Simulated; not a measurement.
Consider the formal exchange of groups at a C–C bond: `CO/C(O)=C\C(=O)C(C)C` + `C=O` → `CO/C(O)=C/C=O` + `CC(C)C=O`.

Program: an electronic-structure code. Geometries: PBE0-D4/def2-TZVP. ΔE: electronic, gas phase. CBS: MP2 limit from def2 TZ/QZ plus the TZ coupled-cluster correction, frozen cores. This one scheme is used for every species. Double bonds are as drawn, so ΔE can hold a change between cis and trans. DFT in def2-TZVPP. One conformer a species, not always the lowest.

(1) Is it downhill or uphill in electronic energy at CCSD(T)/CBS, and by how much? (An estimate is asked.)

(2) What do these levels give: B97M-V, PBE0-D4, ωB97X-V, ωB97M-V, r2SCAN, r2SCANh, r2SCAN0, BHLYP, MP2/def2-SVP, MP2/def2-TZVPP, HF/CBS(def2), MP2/CBS(def2)? (Best estimate.)

Largest T1 diagnostic among the species: 0.015.

Answers

(1) The calculation gave: Downhill: ΔE = -28.0 kJ/mol.

(2) The calculation gave: B97M-V -31.9, PBE0-D4 -32.9, ωB97X-V -30.1, ωB97M-V -29.6, r2SCAN -36.5, r2SCANh -36.6, r2SCAN0 -36.8, BHLYP -39.7, MP2/def2-SVP -22.8, MP2/def2-TZVPP -25.5, HF/CBS(def2) -43.5, MP2/CBS(def2) -27.4 kJ/mol.

Leaving LDA and LC-ωPBE aside and taking each functional with its dispersion term where it has one, the values, not all of them listed here, spread over 5.6 kJ/mol, from B2PLYP to revPBE-D4. LDA lies +5.2 kJ/mol from PBE without D4. At CCSD(T), def2-SVP lies +5.8 kJ/mol from the extrapolated value and def2-TZVPP +1.9 kJ/mol. The D4 term adds +10.8 kJ/mol with B3LYP and +6.8 kJ/mol with PBE0; it sums over pairs of atoms, weighted by their polarisabilities, and B3LYP, whose exchange is more repulsive, gets the larger term.

B3LYP here is the variant with VWN-RPA as its local correlation; programs differ in this.

Wall-clock times of runs on species here (4 to 22 atoms): revPBE-D4/def2-TZVPP single point (4 runs), 0.35 to 3.4 s each on 2 to 4 threads, plus one NVIDIA H100 GPU for one of the runs; PBE0-D4/def2-TZVP vibrational analysis (3 runs), 4 s to 5 min each on 2 to 4 threads. They ran on various AMD EPYC, Arm Neoverse and Intel Xeon processors (where recorded). Some hosts and some GPUs were shared with other jobs. The program was a development build.
